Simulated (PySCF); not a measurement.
Static response to an electric field

Compound: C3H9B2N2P.
Geometry (GFN2-xTB, Å), atoms numbered from 1 in this order:
```
atom  x, y, z in Å
C1     1.8155    2.5424   -0.3312
C2     1.7460    1.3467   -0.3342
C3     1.6820   -0.0982   -0.3081
B4     0.3176   -0.7223    0.2378
P5     0.5310   -2.3804    1.1171
B6    -1.1766    0.0359    0.1194
N7    -2.3209   -0.6702   -0.3116
N8    -1.3506    1.3887    0.4627
H9     1.8763    3.5896   -0.3397
H10    2.5561   -0.4702    0.2406
H11    1.7987   -0.4532   -1.3405
H12    1.4498   -2.9847    0.2717
H13   -0.5602   -3.0702    0.6176
H14   -2.3171   -1.6438   -0.5559
H15   -3.2300   -0.2499   -0.4038
H16   -2.2359    1.8645    0.4241
H17   -0.5886    1.9873    0.7230
```

Level: PBE0/def2-SVPD (PySCF), static field, nuclei fixed, core orbitals frozen in the response. The polarisability tensor in these axes (au):

```
x   102.44   3.09   0.50
y     3.09 135.36  -9.32
z     0.50  -9.32  82.21
```

Question: Give the principal values, the mean and the anisotropy Δα = √{½[(α1 − α2)² + (α2 − α3)² + (α1 − α3)²]}.

Answer: Principal values 80.57, 102.24 and 137.20 au; mean 106.67 au = 15.81 Å³ = 17.59 × 10⁻⁴⁰ C²·m²/J; Δα = 49.49 au (46 % of the mean).

Question: What is the dipole moment, and where does it point?

Answer: (-1.32, 0.03, -1.00) D, 1.65 D in size, pointing from the negative to the positive side. Measured along this direction, the outermost atoms are H10 at the negative end and H15 at the positive end.

Question: Refractivity n − 1 of an ideal gas of it at 500 K and 1 atm, from the electronic α?

Answer: N = p/kT = 1.4678 × 10¹⁹ cm⁻³, so n − 1 = 2π × N × 15.81 × 10⁻²⁴ cm³ = 1458 × 10⁻⁶ at long wavelengths, for an ideal gas.

Question: Rayleigh depolarisation ratio (linearly polarised light, static tensor)?

Answer: ρ = 3Δα²/(45ᾱ² + 4Δα²) = 7347.5/(512017 + 9796.6) = 0.0141.

Question: Give the principal axes and the span of the nuclei along them.

Answer: Largest value along (0.09, 0.98, -0.17), where the nuclei span 6.91 Å; middle along (1.00, -0.08, 0.06), 5.81 Å; least along (-0.05, 0.17, 0.98), 2.56 Å. The response follows the extents in order.

Question: What are the principal values of the traceless quadrupole moment, Θ = ½Σq(3rr − r²1), about the centre of nuclear charge?

Answer: -12.60, 4.04, 8.56 D·Å. The values depend on the origin, since the dipole doesn't vanish. The electronic extent ⟨r²⟩ about the same centre is 1443 bohr², a root-mean-square distance of 2.47 Å for the 66 electrons.

Question: How large is μ²/3kT at 350 K beside α?

Answer: In Gaussian units μ²/3kT = 18.89 Å³ against 15.81 Å³, a ratio of 1.19; the Debye molar polarisation (4π/3)N_A(α + μ²/3kT) is 87.5 cm³/mol, leaving out the vibrational part.

The structure is a single GFN2-xTB conformer in the gas phase; no vibrational or solvent corrections.

The TDDFT PBE0/def2-SVPD run behind this (17 atoms in its input) took 1.7 min on one thread of Arm Neoverse N1, with a peak memory of 0.95 GiB. The host was shared with other jobs, which can slow a run.
